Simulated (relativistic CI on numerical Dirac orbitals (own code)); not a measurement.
Radial Dirac CI calculation of Fm⁹⁴⁺.

Command:

```sh
python run_levels.py task.json out
```

Input:

```
atom Fm  Z=100  charge=94  electrons=6
nucleus A=257  rms_radius_fm=5.8852
hamiltonian dirac-coulomb  breit=on  qed=on  c_scale=1
orbitals kli  potential=per-configuration
slater_scale 1
correlation none
mixing on
grid step=0.0125 r_max=2
scf mixing=2.5 start=green max_iterations=78 tolerance=2e-08 node_fill=0.05
configurations
  [He] 2s2 2p2
  [He] 2s 2p3
  [He] 2p4
  [He] 2s2 2p 3s
  [He] 2s2 2p 3p
end
```

Output:

```
SCF 1: [He] 2s2 2p2
 iter      energy (Ha)   residual   last orbital (Ha)
    1    -17278.378241   2.93e+00  -1283.98535
    2    -17270.258456   4.60e+00  -1055.60864
    3    -17283.730194   4.37e-02  -1191.67259
    4    -17283.735494   9.16e-04  -1191.35525
    5    -17283.735525   1.67e-04  -1191.32787
    6    -17283.735537   9.40e-08  -1191.32831
    7    -17283.735537   6.36e-08  -1191.32831
    8    -17283.735537   8.11e-11  -1191.32831
SCF 2: [He] 2s 2p3
 iter      energy (Ha)   residual   last orbital (Ha)
    1    -17106.484838   2.99e+00  -1283.98535
    2    -17097.452985   4.71e+00  -1050.69007
    3    -17112.262794   4.29e-02  -1189.71633
    4    -17112.267530   1.18e-03  -1189.46427
    5    -17112.267580   8.91e-05  -1189.43149
    6    -17112.267584   8.93e-08  -1189.43374
    7    -17112.267584   8.23e-08  -1189.43374
    8    -17112.267584   6.12e-11  -1189.43374
SCF 3: [He] 2p4
 iter      energy (Ha)   residual   last orbital (Ha)
    1    -16931.371155   3.05e+00  -1283.98535
    2    -16920.996484   4.82e+00  -1045.97915
    3    -16937.665259   4.75e-02  -1187.89421
    4    -16937.669407   1.46e-03  -1187.58767
    5    -16937.669436   1.01e-04  -1187.54672
    6    -16937.669436   1.34e-07  -1187.54973
    7    -16937.669436   1.04e-07  -1187.54973
    8    -16937.669436   9.00e-11  -1187.54973
SCF 4: [He] 2s2 2p 3s
 iter      energy (Ha)   residual   last orbital (Ha)
    1    -16614.738879   2.82e+00   -645.05342
    2    -16608.772077   4.47e+00   -543.05071
    3    -16618.969620   2.87e-02   -602.79957
    4    -16618.972165   8.38e-04   -602.97229
      ... 4 steps not shown
SCF 5: [He] 2s2 2p 3p
 iter      energy (Ha)   residual   last orbital (Ha)
    1    -16563.655588   2.89e+00   -570.21249
    2    -16556.605376   4.60e+00   -473.25809
    3    -16568.109652   3.42e-02   -529.63766
    4    -16568.110300   1.07e-03   -529.86661
    5    -16568.110278   6.03e-05   -529.85925
    6    -16568.110283   1.25e-07   -529.85922
    7    -16568.110283   7.45e-08   -529.85922
    8    -16568.110283   1.26e-10   -529.85922
orbital energies (Ha): 1s -5713.5040  2s -1439.2398  2p1/2 -1422.6313  2p3/2 -1191.3283
configuration averages (Ha): Dirac-Coulomb, Breit, QED
  2s2 2p2                     -17283.735537   24.719204   32.195074
  2s 2p3                      -17112.267584   24.907705   30.282030
  2p4                         -16937.669436   25.480526   28.366406
  2s2 2p 3s                   -16618.972209   22.850968   32.349475
  2s2 2p 3p                   -16568.110283   22.947099   31.800865
levels: no., configuration, term, J, E (cm-1), weight
   1 2s2 2p2                3P   0                0.0  0.67
   2 2s2 2p2                3P   1         49058943.1  1.00
   3 2s2 2p2                1D   2         49174723.0  0.66
   4 2s 2p3                 3P*  2         53209470.3  0.50
   5 2s 2p3                 1P*  1         54324678.3  0.32
   6 2s2 2p2                3P   2         98819803.3  0.66
   7 2s2 2p2                1S   0         99625674.1  0.67
   8 2s 2p3                 5S*  2        102014082.9  0.51
   9 2s 2p3                 3D*  3        102372915.8  1.00
  10 2s 2p3                 3P*  0        103342656.2  1.00
  11 2s 2p3                 3S*  1        103614331.0  0.54
  12 2s 2p3                 1D*  2        103630601.2  0.74
  13 2s 2p3                 3P*  1        103688346.1  0.65
  14 2p4                    3P   2        108014491.3  0.67
lowest total energy -17526.715595 Ha
end: converged
```

Against the reference input this run has: SCF mixing 2.5. The reference run ends at -17526.715595 Ha with Breit and QED terms. The iteration limit was 78 against 150. The change (SCF mixing 2.5) leaves the energy and the levels as they were.

Run time about 0.12 s of CPU on one thread of Neoverse-N1 (shared host).
